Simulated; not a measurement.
Problem. The mean radii <r> (bohr) of the occupied orbitals of an atom or ion are listed with their occupations. Method: scalar-relativistic Kohn-Sham, LDA (Slater exchange, VWN5 correlation), spin-polarised, spherical densities, finite nucleus; Fermi nuclear charge, rms radius of each element as measured or else 0.836 A^(1/3) + 0.57 fm; computed with a radial shooting solver on a logarithmic mesh with Libxc functionals.

orbital  occ.      <r>
1s up       1  0.01143
1s down     1  0.01143
2s up       1  0.04786
2s down     1  0.04786
2p up       3  0.04624
2p down     3  0.04624
3s up       1   0.1223
3s down     1   0.1223
3p up       3   0.1284
3p down     3   0.1283
3d up       5   0.1169
3d down     5   0.1168
4s up       1   0.2423
4s down     1   0.2421
4p up       3   0.2572

Name the element and its charge. Open shells, if any, are filled with parallel spins first.

Solution. Z = 103, lawrencium, charge +70: Lr70+ in [Ar] 3d10 4s2 4p3. The 1s radius gives Z: for a bare nucleus <r> = (2 gamma + 1)/(2Z) with gamma = sqrt(1 - (Z/c)^2), 0.01126 bohr for Z = 103, and screening makes it slightly larger (0.01143 here). The occupations add up to 33, and the charge is Z minus that.

Run time: the run behind this took 0.22 s on one thread (processor not recorded).
